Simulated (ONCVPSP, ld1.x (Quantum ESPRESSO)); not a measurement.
# Hardness and transferability of assorted potentials

Generated with ld1.x 7.5 (TM, RRKJ, ultrasoft, PAW), atompaw 4.2 or ONCVPSP 4.0.1. The cutoff is in Ry: for ld1.x and atompaw files where the sum of valence levels is converged to 10 mRy in a Bessel basis, for ONCV files where the hardest occupied wave has 1 mHa per electron of residual kinetic energy. The error is the largest all-electron minus pseudo excitation energy over each file’s own four to seven test configurations (ionisations up to +4, promotions, holes and added fractions of an electron), all of which were solved. The labels leave out finer settings (local radius, basis sizes, second energies), which also bear on the numbers. Spin-polarised tests are not counted. The rows are a selection from randomly drawn settings: files with unsolved tests, undetermined cutoffs or missed reference levels are left out.

A true bound ghost makes a file unfit for plane-wave use even where its test errors are small: the radial tests pick states by their node count and pass the ghost by.

```csv
element,potential,cutoff (Ry),largest error (meV),bound ghosts
Al,"ultrasoft, PBE, scalar-relativistic, rc 2.45/2.00/1.90 (spd), local smoothed, core correction yes, reference 3s1.5 3p1.5",6,+17,none
Cr,"TM semilocal, LDA (PZ), scalar-relativistic, rc 3.05/3.95/0.95 (spd), local s, core correction no, reference 3d5 4s1 4p0",180,-1252,none
As,"TM, PBE, scalar-relativistic, rc 1.55/2.20 (sp), local s, core correction no, reference 4s2 4p3",35,+90,none
Se,"ONCV, PBEsol, non-relativistic, rc 1.50/1.90/1.20 (spd), local smoothed, core correction no, reference 3d10 4s2 4p4, qcut 4.1/4.2/15, projectors 2/1/3",170,+15,none
Hf,"TM, PBE, scalar-relativistic, rc 2.60/3.70/1.70 (spd), local s, core correction yes, reference 5d2.5 6s1.5 6p0",25,-131,none
Ra,"TM semilocal, PBE, scalar-relativistic, rc 4.20/4.20/2.58 (spd), local s, core correction no, reference 6d0 7s2 7p0",6,+187,none
```

**Question.** Fill in the row for Br: TM, PW91, fully relativistic, rc 1.00/2.32 (sp), local s, core correction yes, reference 4s2 4p5.

**Answer.** cutoff 200 Ry, largest error -324 meV, bound ghosts: p3/2, p1/2.

Cost: 7 timed runs behind this took 1.1 to 6.7 s of wall time each (median 1.4 s), on one thread (processor not recorded). For example: ONCVPSP, 6.7 s.
